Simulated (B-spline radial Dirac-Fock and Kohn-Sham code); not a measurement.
X-ray scattering factor of Lu³⁺

System: lutetium as Lu³⁺, 1s2 2s2 2p6 3s2 3p6 3d10 4s2 4p6 4d10 4f13 5s2 5p6 6p1 (not the ground configuration).

Input of the calculation (task.json; shells as n, l, electrons):

```json
{"items": [{
  "Z": 71,
  "q": 3,
  "cfg": [[1, 0, 2], [2, 0, 2], [2, 1, 6], [3, 0, 2], [3, 1, 6], [3, 2, 10], [4, 0, 2], [4, 1, 6], [4, 2, 10], [4, 3, 13], [5, 0, 2], [5, 1, 6], [6, 1, 1]],
  "A": 175,
  "rrms": 5.37,
  "do": ["scatter"],
  "s": [0.0, 0.04, 0.05, 0.06, 0.08, 0.11, 0.14, 0.18, 0.23, 0.29, 0.37, 0.48, 0.62, 0.8, 1.03, 1.32, 1.7, 2.19, 2.83, 3.64, 4.68, 6.03, 7.76],
  "pz": [0, 0.1, 0.14, 0.2, 0.29, 0.41, 0.58, 0.82, 1.2, 1.6, 2.3, 3.3, 4.7, 6.7, 9.5, 13.0, 19.0, 27.0, 39.0, 55.0, 78.0],
  "hv_scatter": [1000, 2000, 10000, 50000, 100000, 200000, 500000, 1000000]
}]}
```

Command: `python xray_run.py task.json out`

Level of theory: configuration-average Dirac-Fock orbitals; a B-spline atomic structure program. f₀ is the Fourier transform of the spherical electron density, S the Waller-Hartree incoherent function, and s = sin θ/λ.

```tsv
s (Å⁻¹)	f₀	S
0	68.000	0.000
0.04	67.517	0.624
0.05	67.255	0.940
0.06	66.943	1.297
0.08	66.190	2.091
0.11	64.804	3.373
0.14	63.205	4.697
0.18	60.865	6.527
0.23	57.731	8.865
0.29	53.815	11.583
0.37	48.673	14.967
0.48	42.359	19.152
0.62	35.836	23.641
0.8	29.344	28.426
1.03	23.333	33.620
1.32	18.615	39.168
1.7	15.208	44.992
2.19	12.138	50.114
2.83	8.732	54.336
3.64	6.102	57.860
4.68	4.703	60.852
6.03	3.639	63.290
7.76	2.492	65.050
```

f₀ starts at the number of electrons, 68, and has fallen to half at s ≈ 0.67 Å⁻¹. The sum of ⟨r²⟩ over the electrons is 41.97 bohr².
